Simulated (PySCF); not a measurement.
Values are calculated unless marked as measured or tabulated.
## SiGe2H8NO

SiGe2H8NO is a small molecule (built as: end group OSiH2), neutral, doublet. The structure, one conformer, was relaxed in the gas phase by PBE0-D3(BJ)/def2-SVP. No frequency run checks that it is a minimum.

SMILES: [SiH2]O[N]([GeH3])[GeH3]

```csv
atom,x (Å),y (Å),z (Å)
Ge1,-0.129,-1.691,-1.047
N2,-0.095,-0.199,0.067
Ge3,1.134,0.007,1.451
O4,-0.047,0.983,-0.757
Si5,-1.531,1.800,-0.625
H6,-0.158,-2.910,-0.110
H7,-1.414,-1.581,-1.883
H8,1.104,-1.733,-1.971
H9,1.046,-1.284,2.282
H10,2.562,0.216,0.906
H11,0.691,1.237,2.258
H12,-1.310,3.074,-1.383
H13,-1.841,2.063,0.819
```

EPR values by unrestricted B3LYP, IGLO-III on N O Si, def2-TZVP-core on Ge, pcH-1 on H (-core: s and p functions uncontracted, three tight s functions added).

Task: Predict g and the largest hyperfine couplings. Where does the spin sit?

Result: g = 2.0017, 2.0040, 2.0041. The spin sits on Si5 (84 %, bonded to 1 O + 2 H) by Mulliken populations.
| atom | isotope | isotropic (MHz) | dipolar, principal values (MHz) |
| --- | --- | --- | --- |
| Si5 | 29Si | -632.5 | -148.2, 73.4, 74.7 |
| H13 | 1H | 123.7 | -7.6, 0.2, 7.5 |
| H12 | 1H | 93.2 | -7.6, -0.2, 7.9 |
| O4 | 17O | -12.5 | -34.2, 16.6, 17.5 |
| H7 | 1H | 3.4 | -2.3, -1.8, 4.1 |
| H11 | 1H | 0.7 | -1.2, -0.9, 2.2 |

Task: How do the isotropic couplings move with BHandHLYP?

Result: Si5 -632.5 to -672.3 MHz, H13 123.7 to 125.6 MHz, H12 93.2 to 98.3 MHz, O4 -12.5 to -18.3 MHz.

Hyperfine couplings lack scalar relativity, which matters from Cu on.

Of two timed runs behind this (inputs of 13 atoms), the shorter took 8.1 min of wall time and the longer 8.7 min, on one thread of Arm Neoverse V2. The hosts were shared with other jobs.
